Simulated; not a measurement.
Reactions of C6H14AlCl (`C[CH](C)[Al]([Cl])[CH](C)C`).

Calculated with an electronic-structure code (gas phase, PBE0-D4/def2-TZVP geometries, no zero-point term in ΔE). CCSD(T)/CBS is the MP2 limit (def2-TZVPP, def2-QZVPP) plus CCSD(T) − MP2 in def2-TZVPP, frozen cores. This one scheme is used for every species, atoms too. DFT in def2-TZVPP. Open shells (•) are unrestricted, without spin–orbit coupling. Spin–orbit coupling would lower the free atoms: a little for Al, C, Cl. Elements past krypton have def2 core potentials. For Ge, In outer-core shells are correlated without core-valence functions, so the limit isn't a true one: a few kJ/mol of doubt a bond, and 10 to 20 or more in all where bonds break to atoms. Scalar relativity is left out up to krypton. Each species was taken in one conformer, which may not be the lowest.

```json
{"reaction": "`C[CH](C)[Al]([Cl])[CH](C)C` + `CC(C)[O][Ge][OH]` → `CC(C)[O][Ge][O]C(C)C` + `C[CH](C)[AlH][Cl]`", "CCSD/CBS(def2) (kJ/mol)": "42", "PBE0-D4 (kJ/mol)": "45", "PBE-D4 (kJ/mol)": "45", "CCSD(T)/CBS(def2) (kJ/mol)": "43"}
{"reaction": "`C[CH](C)[Al]([Cl])[CH](C)C` → Al• + 6 C• + Cl• + 14 H•", "CCSD/CBS(def2) (kJ/mol)": "8375", "PBE0-D4 (kJ/mol)": "8523", "PBE-D4 (kJ/mol)": "8599", "CCSD(T)/CBS(def2) (kJ/mol)": "8475"}
{"reaction": "`C[CH](C)[Al]([Cl])[CH](C)C` + H₂ → `C[CH](C)[AlH][Cl]` + propane", "CCSD/CBS(def2) (kJ/mol)": "-43", "PBE0-D4 (kJ/mol)": "-37", "PBE-D4 (kJ/mol)": "-32", "CCSD(T)/CBS(def2) (kJ/mol)": "-36"}
{"reaction": "`C[CH](C)[Al]([Cl])[CH](C)C` + `CC(C)(C)C` → `CC(C)CC(C)(C)C` + `C[CH](C)[AlH][Cl]`", "CCSD/CBS(def2) (kJ/mol)": "32", "PBE0-D4 (kJ/mol)": "37", "PBE-D4 (kJ/mol)": "39", "CCSD(T)/CBS(def2) (kJ/mol)": "32"}
{"reaction": "`C[CH](C)[Al]([Cl])[CH](C)C` → `C[CH](C)[AlH][Cl]` + propene", "CCSD/CBS(def2) (kJ/mol)": "116", "PBE0-D4 (kJ/mol)": "133", "PBE-D4 (kJ/mol)": "125", "CCSD(T)/CBS(def2) (kJ/mol)": "119"}
{"reaction": "`C[CH](C)[Al]([Cl])[CH](C)C` + `[NH2][In]([Cl])[Cl]` → `CC(C)[NH][In]([Cl])[Cl]` + `C[CH](C)[AlH][Cl]`", "CCSD/CBS(def2) (kJ/mol)": "39", "PBE0-D4 (kJ/mol)": "44", "PBE-D4 (kJ/mol)": "43", "CCSD(T)/CBS(def2) (kJ/mol)": "39"}
{"reaction": "`C[CH](C)[Al]([Cl])[CH](C)C` + `BN` → `BNC(C)C` + `C[CH](C)[AlH][Cl]`", "CCSD/CBS(def2) (kJ/mol)": "33", "PBE0-D4 (kJ/mol)": "36", "PBE-D4 (kJ/mol)": "37", "CCSD(T)/CBS(def2) (kJ/mol)": "34"}
```

Largest T1 diagnostic: 0.018, for Al•.

Wall-clock times of runs on species here (2 to 26 atoms): PBE-D4/def2-TZVPP single point (13 runs), 0.1 to 15 s each on 2 to 6 threads, plus one NVIDIA H100 GPU for 6 of the runs; CCSD(T)/def2-QZVPP single point (2 runs), 0.15 to 18 s each on 2 threads; PBE0-D4/def2-TZVP relaxation (13 runs), 0.15 to 84 s each on 2 to 6 threads, plus one NVIDIA H100 GPU for 6 of the runs; PBE0-D4/def2-TZVP vibrational analysis (8 runs), 0.15 s to 3.3 min each on 2 to 4 threads, plus one NVIDIA H100 GPU for one of the runs. They ran on AMD EPYC 7R13 or Arm Neoverse V2 (where recorded). Some hosts and some GPUs were shared with other jobs. The program was a development build.
